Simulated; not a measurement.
The holmium ion Ho4+, 63 electrons, occupied as [Kr] 4d10 4f9 5s2 5p5 6p1 (not the ground configuration). Method: Dirac Kohn-Sham, AM05, spin-unpolarised, spherical densities, finite nucleus; open shells fill j = l - 1/2 first; Fermi nuclear charge, rms radius 5.2022 fm; computed with a radial shooting solver on a logarithmic mesh with Libxc functionals.

Spin-orbit splittings of the eigenvalues, e(l+1/2) - e(l-1/2), with zeta = 2 splitting/(2l+1) and mean radii in bohr:

shell,occ.,splitting (eV),zeta (eV),<r> j=l-1/2,<r> j=l+1/2
2p,6,855.7,570.4,0.07293,0.08010
3p,6,178.6,119.1,0.2193,0.2328
3d,10,39.06,15.62,0.2055,0.2097
4p,6,40.50,27.00,0.5272,0.5579
4d,10,7.407,2.963,0.5859,0.5966
4f,9,1.130,0.3228,0.7321,0.7409
5p,5,6.359,4.240,1.325,1.403
6p,1,1.327,0.8844,3.016,3.145

Cost: the calculation behind this took 0.14 s on one thread (processor not recorded).
